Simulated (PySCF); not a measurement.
Nickel tetracarbonyl, Ni(CO)4, as a triplet, at a GFN2-xTB geometry (such geometries of metal compounds can be far from the true shape). The triplet is an excited spin state: the ground state of Ni(CO)4 is a closed-shell singlet.

PySCF was given this input:
```python
from pyscf import gto, scf, dft

mol = gto.M(
    atom='''
Ni    0.00716958   -0.10500143    0.01268460
O     0.22122403    1.62077870   -2.32824685
C     0.20544043    0.89508940   -1.43958209
O     0.43859388   -1.16884035    2.72846362
C     0.32501575   -1.06946072    1.58641306
O    -0.23381663   -1.83020528   -2.36616662
C    -0.15307730   -1.44864736   -1.28221529
O    -0.47403876    2.08179512    1.88096077
C    -0.34678697    1.17498776    1.18950829
''',
    basis='6-31g',
    spin=2,
    verbose=4,
)

mf = dft.UKS(mol)
mf.xc = 'r2scan'
mf = mf.density_fit(auxbasis='def2-universal-jkfit')
mf.kernel()
```

Problem. Estimate the Mulliken (on the basis functions themselves) charges in atom order that DF-R2SCAN/6-31G run with PySCF returns for this input.

Solution. Ni1 0.12, O2 -0.27, C3 0.24, O4 -0.27, C5 0.24, O6 -0.27, C7 0.24, O8 -0.27, C9 0.24

Problem. Predict the HOMO energy from DF-R2SCAN/6-31G.

Solution. -4.31 eV

Problem. Give the total energy at the level DF-R2SCAN/6-31G.

Solution. -1960.997250 Ha

Problem. What is the computed nuclear repulsion energy (DF-R2SCAN/6-31G)?

Solution. 612.2140 Eh

Problem. Give the <S^2> at the level DF-R2SCAN/6-31G.

Solution. 2.008

Problem. Predict the number of basis functions from DF-R2SCAN/6-31G.

Solution. 99

These values belong to the state on which the SCF converged, which isn't shown to be the lowest.
